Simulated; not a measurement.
Values are calculated unless marked as measured or tabulated.
Pt II, 77 electrons, occupied as [Xe] 4f14 5d8.75 5f0.25 (fractional occupations, a model configuration). Code: a radial shooting solver on a logarithmic mesh with Libxc functionals. Model: scalar-relativistic Kohn-Sham, AM05, spin-unpolarised, spherical densities, finite nucleus; Fermi nuclear charge, rms radius 5.427 fm.

Unscreened Slater integrals over Kohn-Sham orbitals (eV).

integral,value
"F0(5f,5f)",2.0338
"F2(5f,5f)",1.1833
"F4(5f,5f)",0.80714
"F6(5f,5f)",0.60399
"F0(5f,5d)",2.4901
"F2(5f,5d)",0.097301
"F4(5f,5d)",0.014111
"G1(5f,5d)",0.0091131
"G3(5f,5d)",0.0051133
"G5(5f,5d)",0.0034738
"F0(5f,5p)",2.4905
"F2(5f,5p)",0.044185
"G2(5f,5p)",0.00085860
"G4(5f,5p)",0.00056339
"F0(5f,4f)",2.4907
"F2(5f,4f)",0.010584
"F4(5f,4f)",0.00035764
"F6(5f,4f)",0.00011425
"G0(5f,4f)",0.00014648
"G2(5f,4f)",0.00014399
"G4(5f,4f)",0.00010329
"G6(5f,4f)",7.7762e-05
"F0(5d,5d)",15.277
"F2(5d,5d)",7.7911
"F4(5d,5d)",5.1094
"F0(5d,5p)",17.785
"F2(5d,5p)",8.5601
"G1(5d,5p)",10.161
"G3(5d,5p)",6.2558
"F0(5d,4f)",20.054
"F2(5d,4f)",4.4553
"F4(5d,4f)",2.0429
"G1(5d,4f)",1.4432
"G3(5d,4f)",1.3488
"G5(5d,4f)",1.0761
"F0(5p,5p)",22.190
"F2(5p,5p)",11.933
"F0(5p,4f)",27.377
"F2(5p,4f)",8.4939
"G2(5p,4f)",3.2842
"G4(5p,4f)",2.7624
"F0(4f,4f)",48.288
"F2(4f,4f)",23.874
"F4(4f,4f)",15.178
"F6(4f,4f)",10.978

Derived for the open shells (J is the average intra-shell exchange parameter used in DFT+U). 5d: Racah B = F2/49 - 5 F4/441 = 0.1011 eV, C = 35 F4/441 = 0.4055 eV, C/B = 4.01, F4/F2 = 0.656, J = (F2 + F4)/14 = 0.9215 eV. 5f: F4/F2 = 0.682, F6/F2 = 0.510, J = (286 F2 + 195 F4 + 250 F6)/6435 = 0.1005 eV.

The calculation behind this needed 0.43 s (wall time) on one thread (processor not recorded).
